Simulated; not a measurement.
Species: Lv XXV. Configuration: [Hg] 5f(5/2: 6, 7/2: 5) 6p(1/2: 1, 3/2: 0) (not the ground configuration).

Calculated with a radial shooting solver on a logarithmic mesh with Libxc functionals: Dirac Kohn-Sham, relativistic LDA (MacDonald-Vosko exchange, VWN5 correlation), spin-unpolarised, spherical densities, finite nucleus; Fermi nuclear charge, rms radius 6.12 fm (estimated from 0.836 A^(1/3) + 0.57 fm).

Energy parts (eV):
total: -1410251.08
kinetic: 2090031.13
electron-nucleus: -3929464.11
Hartree: 443612.36
exchange-correlation: -14430.47

Orbitals (lengths in bohr, moments of r in powers of bohr; r(max) is where P^2 peaks):
orbital  occ.  eigenvalue (eV)    r(max)       <r>  <1/r>
1s1/2       2        -209543.0  0.004810  0.009219  202.7
2s1/2       2        -43802.23   0.03246   0.03774  55.08
2p1/2       2        -42845.87   0.02056   0.02890  56.29
2p3/2       4        -29810.27   0.03328   0.04296  29.88
3s1/2       2        -12259.59   0.09404    0.1006  19.09
3p1/2       2        -11766.05   0.08499   0.09247  19.28
3p3/2       4        -8586.252    0.1095    0.1175  12.25
3d3/2       4        -7792.041   0.08237   0.09984  12.16
3d5/2       6        -7270.152   0.08825    0.1065  11.19
4s1/2       2        -3958.603    0.2084    0.2156  8.084
4p1/2       2        -3709.519    0.2021    0.2104  8.055
4p3/2       4        -2788.641    0.2465    0.2555  5.664
4d3/2       4        -2397.297    0.2322    0.2461  5.505
4d5/2       6        -2253.312    0.2433    0.2577  5.157
4f5/2       6        -1738.755    0.1973    0.2362  4.957
4f7/2       8        -1695.539    0.2019    0.2415  4.827
5s1/2       2        -1455.431    0.4115    0.4207  3.777
5p1/2       2        -1340.080    0.4131    0.4248  3.694
5p3/2       4        -1061.126    0.4934    0.5071  2.778
5d3/2       4        -890.2935    0.5043    0.5262  2.602
5d5/2       6        -850.1536    0.5255    0.5481  2.463
5f5/2       6        -641.3875    0.5447    0.5886  2.192
5f7/2       5        -631.3554    0.5548    0.5990  2.144
6s1/2       2        -672.4987    0.7728    0.7812  1.879
6p1/2       1        -623.2004    0.7948    0.8058  1.810
6p3/2       0        -534.3850    0.9293    0.9314  1.470

The highest occupied level is 6p1/2 at -623.20 eV. The density falls to 0.001 e/bohr^3 at r = 1.67 bohr. Summed over all electrons, <r^2> = 14.14 bohr^2, which gives a Langevin (diamagnetic) susceptibility term of -11.2 x 10^-6 cm^3/mol.

Cost: the run behind this took 0.24 s of wall time on one thread (processor not recorded).
